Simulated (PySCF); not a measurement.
Species: C6H9FOSi.
Cartesian coordinates in Å at the PBE0-D3(BJ)/def2-SVP level; atoms count from 1:
```xyz
18
C6H9FOSi angstrom
C      3.4017   -0.6606    0.6306
C      2.2510   -0.6972    0.2509
C      0.8663   -0.6975   -0.1779
C      0.5742    0.3838   -1.2405
O     -0.7625    0.3836   -1.6580
C     -1.6777    0.9140   -0.7399
C     -1.9556   -0.0573    0.4079
F     -2.8851    0.5103    1.2624
Si    -0.3178   -0.4476    1.2989
H      4.4220   -0.6330    0.9655
H      0.6198   -1.6781   -0.6250
H      0.8648    1.3778   -0.8457
H      1.1834    0.1923   -2.1366
H     -2.6125    1.1174   -1.2856
H     -1.3190    1.8787   -0.3262
H     -2.3907   -0.9793   -0.0195
H     -0.3879   -1.6520    2.1738
H      0.1029    0.7530    2.0782
```

Computed with PySCF at B3LYP/def2-SVPD, non-relativistic, on one gas-phase PBE0-D3(BJ)/def2-SVP geometry that isn't relaxed in the solvent. The solvent is an IEF-PCM continuum (Bondi radii, 1.10 Å for H, scaled by 1.2), and excitations are vertical TDDFT with non-equilibrium linear response and a frozen core. The model holds no explicit solvent molecules, cavitation or dispersion.

Gas-phase singlets (H = HOMO, L = LUMO):

```tsv
state	E (eV)	λ (nm)	f	leading configurations
S1	6.154	201	0.005	H→L+2 28%, H→L 25%, H→L+1 24%
S2	6.448	192	0.010	H→L 31%, H→L+3 20%, H-1→L 13%
S3	6.504	191	0.008	H-1→L 37%, H→L 35%
S4	6.622	187	0.013	H-1→L 26%, H→L+3 22%, H→L+2 10%
S5	6.749	184	0.001	H-1→L+3 26%, H-1→L 16%, H-2→L+3 14%
```

Q: Give the list for acetone (ε = 20.49), n² = 1.85.

A: 
```csv
state,E (eV),λ (nm),f,leading configurations,change by rank (eV)
S1,6.219,199,0.008,"H→L+1 37%, H→L+2 19%, H→L 15%",+0.065
S2,6.464,192,0.019,"H→L 55%, H→L+3 15%",+0.016
S3,6.530,190,0.011,"H-1→L 57%, H→L 18%",+0.026
S4,6.640,187,0.015,"H→L+3 25%, H-1→L 23%, H→L+2 13%",+0.018
S5,6.776,183,0.002,"H-1→L+3 22%, H-2→L+3 15%, H-2→L 13%",+0.027
```

Q: How do the frontier levels move from gas to acetone?

A: 
```
orbital  gas (eV)  solvent (eV)  change (eV)
 LUMO+2      0.46          0.56        +0.10
 LUMO+1      0.22          0.40        +0.18
   LUMO     -0.04          0.07        +0.11
   HOMO     -7.31         -7.25        +0.06
 HOMO-1     -7.54         -7.44        +0.10
 HOMO-2     -8.03         -7.97        +0.06
 HOMO-3     -8.57         -8.41        +0.16
```

The HOMO–LUMO gap goes from 7.27 to 7.31 eV. Rows go by rank; for LUMO, LUMO+1 and LUMO+2 the atom shares or the degeneracy differ between the runs, so the row needn't follow one orbital.

Time and hardware: of two timed runs behind this (TDDFT B3LYP/def2-SVPD; inputs of 18 atoms), the shorter took 58 s of wall time and the longer 6.9 min, on one thread of Arm Neoverse V1. The hosts were shared with other jobs, which can slow a run.
